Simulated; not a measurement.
Reactions of `C[SiH2]C1N=CO1`.

Isolated molecules relaxed with PBE0-D4/def2-TZVP; ΔE leaves out vibrations. CCSD(T)/CBS is the MP2 limit (def2-TZVPP, def2-QZVPP) plus CCSD(T) − MP2 in def2-TZVPP, frozen cores. This one scheme is used for every species. Functionals use def2-TZVPP. B3LYP here is the variant with VWN-RPA as its local correlation; programs differ in this. Elements past krypton have def2 core potentials. For Sb outer-core shells are correlated without core-valence functions, which leaves a few kJ/mol of doubt a bond. Each species was taken in one conformer, which may not be the lowest.

```csv
reaction,B3LYP-D4 (kJ/mol),CCSD/CBS(def2) (kJ/mol),r2SCAN-D4 (kJ/mol),CCSD(T)/CBS(def2) (kJ/mol)
`C[SiH2]C1N=CO1` + `[SH][SbH2]` → `C[SiH2][S][SbH2]` + `C1=NCO1`,-69,-73,-72,-73
`C[SiH2]C1N=CO1` + `[CH3][AlH][OH]` → `[CH3][AlH][O][SiH2]C` + `C1=NCO1`,-120,-123,-118,-118
`C[SiH2]C1N=CO1` + `CC(=O)O` → `C[SiH2]OC(C)=O` + `C1=NCO1`,-91,-96,-90,-92
`C[SiH2]C1N=CO1` + `C[NH][AlH2]` → `C[SiH2][N](C)[AlH2]` + `C1=NCO1`,-56,-59,-55,-59
`C[SiH2]C1N=CO1` + `F[SiH2]F` → `C[SiH2][SiH](F)F` + `C1=NCO1`,3,7,2,9
```

Largest T1 diagnostic: 0.015, for `C1=NCO1`.

Wall-clock times of runs on species here: PBE0-D4/def2-TZVP vibrational analysis (8 runs), 4.1 s to 9.8 min each. They ran on 2 to 4 threads of various AMD EPYC and Arm Neoverse processors (where recorded). Some shared hosts; development build.
